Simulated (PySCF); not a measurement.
Isomers of C5H10OSi2.

All values: PBE0/pcSseg-1 (PySCF) at GFN2-xTB geometries, gas phase, one conformer each.

**Question.** Rank by HOMO energy, lowest first.
A. `[CH2:1]=[C:2]1[CH2:3][O:4][SiH2:5][C:6](=[CH2:7])[SiH2:8]1` with C1–C2–C3–O4 -121°, C2–C3–O4–Si5 -62°, C3–O4–Si5–C6 45°, O4–Si5–C6–C7 150°
B. `[CH3:1][C:2](=[O:3])[Si@@H:4]1[CH:5]=[CH:6][CH2:7][SiH2:8]1` with C1–C2–Si4–C5 39°
C. `[O:1]=[C:2]1[CH2:3][CH:4]=[C:5]([SiH2:6][SiH3:7])[CH2:8]1` with C4–C5–Si6–Si7 -119°
D. `[CH:1]#[C:2][SiH2:3][C@H:4]1[CH2:5][CH2:6][O:7][SiH2:8]1` with C2–Si3–C4–C5 56°, Si3–C4–C5–C6 162°, C4–C5–C6–O7 -40°, C5–C6–O7–Si8 25°, C6–O7–Si8–C4 -3°
E. `[CH2:1]=[CH:2][CH2:3][C:4](=[C:5]=[O:6])[SiH2:7][SiH3:8]` with C1–C2–C3–C4 -116°, C2–C3–C4–C5 -98°, C3–C4–Si7–Si8 -68°

**Answer.** D (-7.90 eV), A (-7.59 eV), C (-7.23 eV), E (-6.79 eV), B (-6.61 eV).

**Question.** Rank by the lowest Hirshfeld charge on any atom, highest value first.
A. `[CH2:1]=[CH:2][CH2:3][C:4](=[C:5]=[O:6])[SiH2:7][SiH3:8]` with C1–C2–C3–C4 -116°, C2–C3–C4–C5 -98°, C3–C4–Si7–Si8 -68°
B. `[CH3:1][C:2](=[O:3])[Si@@H:4]1[CH:5]=[CH:6][CH2:7][SiH2:8]1` with C1–C2–Si4–C5 39°
C. `[CH:1]#[C:2][SiH2:3][C@H:4]1[CH2:5][CH2:6][O:7][SiH2:8]1` with C2–Si3–C4–C5 56°, Si3–C4–C5–C6 162°, C4–C5–C6–O7 -40°, C5–C6–O7–Si8 25°, C6–O7–Si8–C4 -3°
D. `[CH3:1][C:2]#[C:3][Si@@H:4]1[CH2:5][CH2:6][SiH2:7][O:8]1` with C3–Si4–C5–C6 -92°, Si4–C5–C6–Si7 -28°, C5–C6–Si7–O8 23°, C6–Si7–O8–Si4 -6°

**Answer.** A (-0.167 e), B (-0.228 e), C (-0.241 e), D (-0.318 e).

**Question.** Rank by LUMO energy, lowest first.
A. `[CH2:1]=[C:2]1[CH2:3][O:4][SiH2:5][C:6](=[CH2:7])[SiH2:8]1` with C1–C2–C3–O4 -121°, C2–C3–O4–Si5 -62°, C3–O4–Si5–C6 45°, O4–Si5–C6–C7 150°
B. `[CH2:1]=[CH:2][CH2:3][C:4](=[C:5]=[O:6])[SiH2:7][SiH3:8]` with C1–C2–C3–C4 -116°, C2–C3–C4–C5 -98°, C3–C4–Si7–Si8 -68°
C. `[CH:1]#[C:2][SiH2:3][C@H:4]1[CH2:5][CH2:6][O:7][SiH2:8]1` with C2–Si3–C4–C5 56°, Si3–C4–C5–C6 162°, C4–C5–C6–O7 -40°, C5–C6–O7–Si8 25°, C6–O7–Si8–C4 -3°
D. `[O:1]=[C:2]1[CH2:3][CH:4]=[C:5]([SiH2:6][SiH3:7])[CH2:8]1` with C4–C5–Si6–Si7 -119°
E. `[CH3:1][C:2](=[O:3])[Si@@H:4]1[CH:5]=[CH:6][CH2:7][SiH2:8]1` with C1–C2–Si4–C5 39°

**Answer.** B (-1.21 eV), E (-1.08 eV), A (-0.95 eV), D (-0.71 eV), C (-0.02 eV).

All values together:

```
                   SMILES  μ (D)  HOMO (eV)  LUMO (eV)  lowest IAO charge (e)  highest IAO charge (e)  lowest Hirshfeld charge (e)  highest Hirshfeld charge (e)
  C=CCC(=C=O)[SiH2][SiH3]   1.86      -6.79      -1.21             -0.474 (C)             +0.496 (Si)                   -0.167 (O)                   +0.252 (Si)
  C=C[SiH2]C(=C=O)[SiH2]C   2.15      -7.19      -0.70             -0.771 (C)             +0.813 (Si)                   -0.247 (C)                   +0.357 (Si)
   CC#C[Si@@H]1CC[SiH2]O1   2.24      -7.60       0.00             -0.887 (O)             +1.131 (Si)                   -0.318 (O)                   +0.430 (Si)
C#C[SiH2][C@H]1CCO[SiH2]1   1.46      -7.90      -0.02             -0.671 (C)             +0.995 (Si)                   -0.241 (O)                   +0.400 (Si)
 O=C1CC=C([SiH2][SiH3])C1   2.44      -7.23      -0.71             -0.400 (O)             +0.452 (Si)                   -0.241 (O)                   +0.242 (Si)
 C=C1CO[SiH2]C(=C)[SiH2]1   1.09      -7.59      -0.95             -0.642 (O)             +1.000 (Si)                   -0.228 (O)                   +0.384 (Si)
CC(=O)[Si@@H]1C=CC[SiH2]1   3.48      -6.61      -1.08             -0.539 (C)             +0.523 (Si)                   -0.228 (O)                   +0.250 (Si)
```

Conformers: `[CH2:1]=[CH:2][CH2:3][C:4](=[C:5]=[O:6])[SiH2:7][SiH3:8]` with C1–C2–C3–C4 -116°, C2–C3–C4–C5 -98°, C3–C4–Si7–Si8 -68°; `[CH2:1]=[CH:2][SiH2:3][C:4](=[C:5]=[O:6])[SiH2:7][CH3:8]` with C1–C2–Si3–C4 19°, C2–Si3–C4–C5 -105°, Si3–C4–Si7–C8 -87°; `[CH3:1][C:2]#[C:3][Si@@H:4]1[CH2:5][CH2:6][SiH2:7][O:8]1` with C3–Si4–C5–C6 -92°, Si4–C5–C6–Si7 -28°, C5–C6–Si7–O8 23°, C6–Si7–O8–Si4 -6°; `[CH:1]#[C:2][SiH2:3][C@H:4]1[CH2:5][CH2:6][O:7][SiH2:8]1` with C2–Si3–C4–C5 56°, Si3–C4–C5–C6 162°, C4–C5–C6–O7 -40°, C5–C6–O7–Si8 25°, C6–O7–Si8–C4 -3°; `[O:1]=[C:2]1[CH2:3][CH:4]=[C:5]([SiH2:6][SiH3:7])[CH2:8]1` with C4–C5–Si6–Si7 -119°; `[CH2:1]=[C:2]1[CH2:3][O:4][SiH2:5][C:6](=[CH2:7])[SiH2:8]1` with C1–C2–C3–O4 -121°, C2–C3–O4–Si5 -62°, C3–O4–Si5–C6 45°, O4–Si5–C6–C7 150°; `[CH3:1][C:2](=[O:3])[Si@@H:4]1[CH:5]=[CH:6][CH2:7][SiH2:8]1` with C1–C2–Si4–C5 39°.

Run times: 7 timed runs behind this (PBE0/pcSseg-1 NMR shielding; inputs of 18 atoms) took 34 to 81 s of wall time each (median 63 s), on one thread of various Arm Neoverse processors. The hosts were shared with other jobs.
